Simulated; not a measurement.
Reaction (germylene formation by 1,1-elimination): `C[SiH](O)[O][GeH2][OH]` → `[OH][GeH]` + `C[SiH](O)O`

Calculated with an electronic-structure code (gas phase, PBE0-D4/def2-TZVP geometries, no zero-point term in ΔE). CCSD(T)/CBS is the MP2 limit (def2-TZVPP, def2-QZVPP) plus CCSD(T) − MP2 in def2-TZVPP, frozen cores. Functionals use def2-TZVPP. B3LYP here is the variant with VWN-RPA as its local correlation; programs differ in this. For Ge outer-core shells are correlated without core-valence functions, which leaves a few kJ/mol of doubt a bond. Scalar relativity is left out up to krypton. Each species was taken in one conformer, which may not be the lowest.

`C[SiH](O)[O][GeH2][OH]`:

Cartesian coordinates in Å:
```
C -1.031 1.645 0.611
Si -0.002 0.875 -0.717
O -0.963 -0.264 -1.456
O 1.330 0.151 -0.107
Ge 1.432 -1.483 0.584
O -0.217 -2.037 0.915
H -0.445 2.365 1.187
H -1.896 2.163 0.189
H -1.393 0.874 1.297
H 0.460 1.853 -1.736
H -0.774 -0.457 -2.375
H 2.127 -2.367 -0.466
H 2.149 -1.408 1.933
H -0.778 -1.911 0.141
```

`[OH][GeH]`:

```xyz
4

O    -0.572    0.166   -0.595
Ge    0.715   -0.492    0.462
H    -0.725   -0.399   -1.357
H     0.583    0.725    1.490
```

`C[SiH](O)O`:

Z-matrix (Å, degrees):
```
C
Si 1 1.852
H 1 1.093 2 111.0
H 1 1.093 2 110.6 3 119.4
H 1 1.092 2 110.8 3 -120.4
O 2 1.647 1 105.2 3 -58.4
O 2 1.646 1 112.8 3 64.2
H 2 1.484 1 113.0 3 -179.4
H 6 0.958 2 117.2 1 -175.7
H 7 0.958 2 117.6 1 -54.3
```

```csv
level,ΔE (kJ/mol),difference from CCSD(T)/CBS
PBE-D4,145.6,-17.8
r2SCAN-D4,171.6,8.2
PBE0-D4,164.8,1.4
B3LYP-D4,148.0,-15.4
ωB97X-V,173.1,9.7
ωB97M-V,156.8,-6.6
B2PLYP,151.9,-11.5
PBE,133.0,-30.4
r2SCAN,168.0,4.6
PBE0,153.6,-9.8
B3LYP,127.9,-35.5
HF/def2-TZVPP,161.0,-2.4
MP2/def2-TZVPP,186.0,22.6
SCS-MP2/def2-TZVPP,176.4,13.0
CCSD/def2-TZVPP,172.1,8.7
CCSD(T)/def2-TZVPP,174.4,11.0
HF/def2-QZVPP,160.3,-3.1
MP2/def2-QZVPP,179.5,16.1
SCS-MP2/def2-QZVPP,171.2,7.8
HF/CBS(def2),160.2,-3.2
MP2/CBS(def2),175.0,11.6
CCSD/CBS(def2),161.1,-2.3
CCSD(T)/CBS,163.4,0
```

Largest T1 diagnostic among the species: 0.016.

The D4 term adds +20.1 kJ/mol with B3LYP and +11.3 kJ/mol with PBE0; it sums over pairs of atoms, weighted by their polarisabilities, and B3LYP, whose exchange is more repulsive, gets the larger term. In def2-TZVPP, CCSD(T) changes the Hartree–Fock value by +13.4 kJ/mol (the triples alone add +2.3 kJ/mol) and MP2 changes it by +25.0 kJ/mol. From PBE to PBE0 (25 % exact exchange), in def2-TZVPP and without D4, ΔE moves by +20.6 kJ/mol.

CCSD(T)/CBS has its own doubt, a few kJ/mol and more with outer-core shells, so smaller differences from it don't rank the levels.

Wall times of runs on species here (4 to 14 atoms): PBE0-D4/def2-TZVPP single point (3 runs), 1.1 to 1.9 s each on 2 threads, plus one NVIDIA H100 GPU for one of the runs; CCSD(T)/def2-QZVPP single point, 2 s on one NVIDIA H100 GPU, with 2 threads; r2SCAN-D4/def2-TZVPP single point (3 runs), 1.7 to 3.2 s each on 2 threads, plus one NVIDIA H100 GPU for one of the runs; B97M-V/def2-TZVPP single point (2 runs), 2.8 to 6 s each on 2 threads; MP2/def2-QZVPP single point (2 runs), 5.5 to 15 s each on 2 threads, plus one NVIDIA H100 GPU for one of the runs; PBE0-D4/def2-TZVP vibrational analysis (2 runs), 14 s to 1.9 min each on 2 threads. The processor was AMD EPYC 7R13 (where recorded). Some hosts and some GPUs were shared with other jobs. The program was a development build.
